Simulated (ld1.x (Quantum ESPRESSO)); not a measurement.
Plane-wave convergence, TM potential for Pa

protactinium (Pa), norm-conserving Troullier–Martins (Kleinman–Bylander form), made with ld1.x (Quantum ESPRESSO) 7.5 (PBEsol, fully relativistic). Core [Rn], reference 5f2 6d1 7s2 7p0. Waves: 7p (bound, empty): rc 4.20 bohr; 6d (bound): rc 3.50 bohr; 5f (bound): rc 1.95 bohr; 7s (bound): rc 2.70 bohr. Local part: the s channel. Core correction: none.

Open shells are filled in proportion to 2j + 1 (rel_dist='average').

The pseudo-atom Hamiltonian at the reference potential is diagonalised in spherical Bessel functions j_l(qr) that vanish at 20 bohr, with q² up to the cutoff. All-electron valence levels (Ry): 7p1/2 -0.1166, 7p3/2 -0.0745, 6d3/2 -0.1969, 6d5/2 -0.1628, 5f5/2 -0.1960, 5f7/2 -0.1448, 7s -0.3088.

How do the lowest levels (Ry) of each channel move with the cutoff, and are there ghosts?

```json
{"cutoff (Ry)": "8", "p1/2 #1": "-0.1165", "p3/2 #1": "-0.0743", "d3/2 #1": "-0.1922", "d5/2 #1": "-0.1605", "d5/2 #2": "0.0511", "f5/2 #1": "0.0943", "f7/2 #1": "0.0943", "s #1": "-0.3012", "Σ f·Δε (mRy)": "540.8"}
{"cutoff (Ry)": "15", "p1/2 #1": "-0.1166", "p3/2 #1": "-0.0744", "d3/2 #1": "-0.1968", "d5/2 #1": "-0.1627", "d5/2 #2": "0.0510", "f5/2 #1": "0.0943", "f7/2 #1": "0.0943", "s #1": "-0.3074", "Σ f·Δε (mRy)": "525.0"}
{"cutoff (Ry)": "30", "p1/2 #1": "-0.1166", "p3/2 #1": "-0.0744", "d3/2 #1": "-0.1969", "d5/2 #1": "-0.1628", "d5/2 #2": "0.0510", "f5/2 #1": "0.0941", "f7/2 #1": "0.0940", "s #1": "-0.3084", "Σ f·Δε (mRy)": "522.6"}
{"cutoff (Ry)": "45", "p1/2 #1": "-0.1166", "p3/2 #1": "-0.0744", "d3/2 #1": "-0.1969", "d5/2 #1": "-0.1628", "d5/2 #2": "0.0510", "f5/2 #1": "-0.0399", "f7/2 #1": "-0.0123", "s #1": "-0.3086", "Σ f·Δε (mRy)": "285.6"}
{"cutoff (Ry)": "70", "p1/2 #1": "-0.1166", "p3/2 #1": "-0.0744", "d3/2 #1": "-0.1969", "d5/2 #1": "-0.1628", "d5/2 #2": "0.0510", "f5/2 #1": "-0.1921", "f7/2 #1": "-0.1417", "s #1": "-0.3088", "Σ f·Δε (mRy)": "6.9"}
{"cutoff (Ry)": "100", "p1/2 #1": "-0.1166", "p3/2 #1": "-0.0744", "d3/2 #1": "-0.1969", "d5/2 #1": "-0.1628", "d5/2 #2": "0.0510", "f5/2 #1": "-0.1959", "f7/2 #1": "-0.1447", "s #1": "-0.3088", "Σ f·Δε (mRy)": "0.2"}
{"cutoff (Ry)": "400", "p1/2 #1": "-0.1166", "p3/2 #1": "-0.0744", "d3/2 #1": "-0.1969", "d5/2 #1": "-0.1628", "d5/2 #2": "0.0510", "f5/2 #1": "-0.1960", "f7/2 #1": "-0.1448", "s #1": "-0.3088", "Σ f·Δε (mRy)": "0.0"}
```

Result: no extra level below or beside the all-electron valence levels (p1/2, p3/2, d3/2, d5/2, f5/2, f7/2, s tested); 10 mRy is reached at 70 Ry and 1 mRy at 80 Ry.

Its largest configuration-test error is -650 meV.

The calculation behind this took 4.6 s of wall time on one thread (processor not recorded).
